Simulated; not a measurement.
NbS(OMe)3 (C₃H₉NbO₃S), relaxed as a singlet with RKS PBE-D4/def2-SVP, starting from the GFN2-xTB geometry. Force threshold 0.02 eV/Å.

In the def2 sets Nb takes a core potential; there is no spin–orbit coupling.

Start:

Cartesian coordinates in Å:
```
Nb 0.0116 -0.0422 -0.0043
S 0.5258 -2.1697 -0.5246
O -1.2201 -0.3323 1.2670
C -2.1133 -0.8702 2.1753
H -2.1203 -1.9656 2.0609
H -3.1242 -0.4816 1.9896
H -1.8113 -0.6165 3.2007
O -0.5760 0.5249 -1.6015
C -0.9577 0.6522 -2.9243
H -0.7416 -0.2917 -3.4490
H -0.3995 1.4679 -3.4042
H -2.0341 0.8632 -2.9902
O 1.6265 0.5348 0.5238
C 2.9633 0.6613 0.8548
H 3.4531 -0.3176 0.7341
H 3.0675 0.9911 1.8976
H 3.4501 1.3921 0.1944
```

Problem. Estimate the energy that the relaxation releases and the steps that it takes.

Solution. 18.1 kcal/mol, in 10 steps; 27 s on 2 threads of AMD EPYC 7R13 on a shared host and a share (18 GiB) of an NVIDIA H100 80GB HBM3. No frequencies were taken in this run, so the end may be a saddle point.

Problem. Does the start keep its bonding and symmetry?

Solution. By distances, no bond broke or formed. The bond that changes most is Nb1–O3, from 1.79 to 1.89 Å (atoms count from 1). Point group C3 at the start, C3v at the end, both within 0.05 Å; within 0.015 Å the end is C3.

Problem. Predict the relaxed structure.

Solution. 
```xyz
17

Nb    0.023   -0.096   -0.023
S     0.513   -2.159   -0.529
O    -1.292   -0.127    1.333
C    -2.111   -0.885    2.184
H    -1.970   -1.974    2.007
H    -3.180   -0.632    2.011
H    -1.870   -0.663    3.247
O    -0.634    0.744   -1.582
C    -0.961    0.645   -2.944
H    -0.735   -0.373   -3.334
H    -0.380    1.389   -3.532
H    -2.043    0.852   -3.094
O     1.601    0.745    0.584
C     2.975    0.649    0.860
H     3.351   -0.379    0.657
H     3.169    0.895    1.927
H     3.543    1.367    0.229
```
Bond lengths: 3 × Nb–O 1.89 Å; 3 × C–O 1.40 Å; 1 × Nb–S 2.18 Å; 9 × C–H 1.11 Å.
